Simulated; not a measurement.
Results of a calculation; reference values are marked as such.
All-electron atom: Au50+ in [Ar] 3d9.5 4s1.5 (fractional occupations, a model configuration).

Level of theory: scalar-relativistic Kohn-Sham, PBE, spin-unpolarised, spherical densities, finite nucleus; Fermi nuclear charge, rms radius 5.4371 fm (a radial shooting solver on a logarithmic mesh with Libxc functionals).

Energy parts (hartree):
total: -17113.1388
kinetic: 19337.3287
electron-nucleus: -39223.8929
Hartree: 3030.7104
exchange-correlation: -257.2849

Orbitals (lengths in bohr, moments of r in powers of bohr; <r^-3> diverges for s and p1/2; r(max) is where P^2 peaks):
orbital,occ.,eigenvalue (hartree),<1/r>,r(max),<r^-3>
1s,2,-3069.085,95.71,0.01042,-
2s,2,-623.5668,22.50,0.06011,-
2p,6,-553.0451,20.02,0.04973,25610
3s,2,-217.9685,8.525,0.1677,-
3p,6,-197.3441,7.805,0.1665,6176
3d,9.5,-176.3442,7.348,0.1348,774.1
4s,1.5,-107.6666,4.231,0.3518,-

The highest occupied level is 4s at -2929.8 eV. The electron density at the nucleus is 2.304e+06 e/bohr^3 (large components only).

The calculation behind this took 0.1 s of wall time on one thread (processor not recorded).
